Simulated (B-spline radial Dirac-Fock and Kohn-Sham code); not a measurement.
**Md⁶⁰⁺: scattering cross sections and density moments**

System: Md⁶⁰⁺, configuration [Kr] 4d5.

Calculated with a radial atomic solver, using configuration-average Dirac-Fock orbitals.

| Quantity | Value |
| --- | --- |
| Sum of ⟨r⟩ | 6.130 bohr |
| Sum of ⟨r²⟩ | 1.416 bohr² |
| Sum of ⟨1/r⟩ | 812.14 per bohr |
| Langevin diamagnetic susceptibility | -1.12 × 10⁻⁶ cm³/mol |
| Lamb shielding (α²/3)Σ⟨1/r⟩ | 14420 ppm |

Coherent scattering is the Thomson cross section weighted by f₀², without anomalous dispersion; incoherent scattering is Klein-Nishina weighted by S. The Lamb formula is the non-relativistic shielding expression. Electron correlation is left out. A dash stands where the photon energy is too low for the impulse approximation behind that column.

```tsv
hν (keV)	coherent (b)	incoherent (b)	incoherent per electron (b)
1	1116	–	–
2	1111	–	–
8.0478	1009	–	–
20	672.9	4.520	0.110
30	465.0	6.962	0.170
50	258.7	10.12	0.247
100	94.84	13.11	0.320
500	6.036	11.02	0.269
```

Incoherent scattering overtakes coherent scattering between 100 and 500 keV.
